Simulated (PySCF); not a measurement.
## C₆ coefficients of unlike pairs at PBE0

Calculated with PySCF 2.14 from the dipole response of each species, C₆(A,B) = (3/π) ∫ α_A(iu) α_B(iu) du, in atomic units, from isotropic polarisabilities. For ions this is the dispersion term alone; charge-induced terms of lower order in 1/R come first.

```csv
species,configuration,basis,relativity,α (bohr³),C₆ (like pair)
C⁺,[He] 2s2 2p1 (2P),"aug-cc-pVQZ with one added diffuse shell each of s, p, d, f, g type (7s6p5d4f3g)",none,6.079,14.57
Co²⁺,[Ar] 3d7 (4F),dyall-av2z (16s12p7d2f),none,3.286,9.175
Tl²⁺,[Xe] 4f14 5d10 6s1 (2S),aug-cc-pwCVTZ-PP with ECP60MDF (8s7p6d4f1g),core potential,12.50,79.70
Fr,[Rn] 7s1 (2S),aug-cc-pVDZ-X2C (9s8p6d1f),spin-free X2C,408.0,7439
```

(1) Estimate C₆ for Tl²⁺ with Co²⁺.

No spin-orbit coupling is included.

The other pairs:

```csv
pair,C₆
"Tl²⁺, C⁺",33.34
"Fr, Co²⁺",130.6
"Co²⁺, C⁺",10.66
"Fr, Tl²⁺",463.1
"Fr, C⁺",219.1
```

Answers

(1) The integral gives 26.52. The combination rule 2 C_A C_B / (C_A α_B/α_A + C_B α_A/α_B) gives 26.18 and the geometric mean 27.04.
